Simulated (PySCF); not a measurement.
Atom-mapped SMILES (the numbers label the heavy atoms): `[F:1][CH2:2][c:3]1[cH:4][cH:5][cH:6][c:7]([O:8][SiH3:9])[cH:10]1` (H(Xn): hydrogen on atom n).

- structure optimised with GFN2-xTB
- shielding tensors at PBE0/pcSseg-1 (GIAO)
- code: PySCF
- fast rotation and ring inversion assumed for equivalent nuclei, non-relativistic, isolated molecule, single conformer

Referencing at the same level of theory: TMS for ¹³C (σ = 186.93 ppm), ¹H (σ = 31.72 ppm), ²⁹Si (σ = 349.16 ppm); ¹⁹F (σ = 170.95 ppm) vs CFCl3; ¹⁷O (σ = 336.08 ppm) against H2O.

```
 atoms  nucleus  count  Hirshfeld charge  δ (ppm)
    F1      ¹⁹F      1             -0.11   -267.8
    C5      ¹³C      1             -0.05    135.4
H(Si9)       ¹H      3             -0.07     5.17
 H(C2)       ¹H      2              0.05     5.94
    O8      ¹⁷O      1             -0.19        ?
    C6      ¹³C      1             -0.07        ?
 H(C5)       ¹H      1              0.05     7.60
H(C10)       ¹H      1              0.04     7.05
   C10      ¹³C      1             -0.08        ?
    C2      ¹³C      1              0.03     86.6
    C4      ¹³C      1             -0.07    119.4
 H(C4)       ¹H      1              0.05     6.82
 H(C6)       ¹H      1              0.05        ?
    C7      ¹³C      1              0.08    163.2
    C3      ¹³C      1             -0.01    146.2
   Si9     ²⁹Si      1              0.39        ?
```

Task: Fill in the missing shifts.

Result: 
- C6: 123.8 ppm, aromatic CH
- C10: 113.6 ppm, aromatic CH; resonance donation from the substituent shields this position
- H(C6): 7.18 ppm, hydrogen on an aromatic CH; the ring current deshields protons in the ring plane
- O8: 95.0 ppm, oxygen bonded to C, Si
- Si9: -43.1 ppm, silicon bonded to O, 3 H

Shifts are as computed. Against solution values, carbons near 30 ppm lie about +3 ppm off and those near 130 ppm about +5 ppm. Of 1211 compounds with measured shifts, 218 miss one by over three times the rms of a fit or turn the order of signals round; such compounds aren't used in these exercises. Unscaled 19F shifts against computed CFCl3 carry errors that often reach 10 to 50 ppm. Experimental scales use liquid or dissolved standards, which lie at an offset from isolated H2O (liquid H2O: subtract about 36 ppm).

The PBE0/pcSseg-1 NMR shielding run behind this (19 atoms in its input) took 43 s on one thread of Arm Neoverse V1, with a peak memory of 1 GiB. The host was shared, so the time is rough.
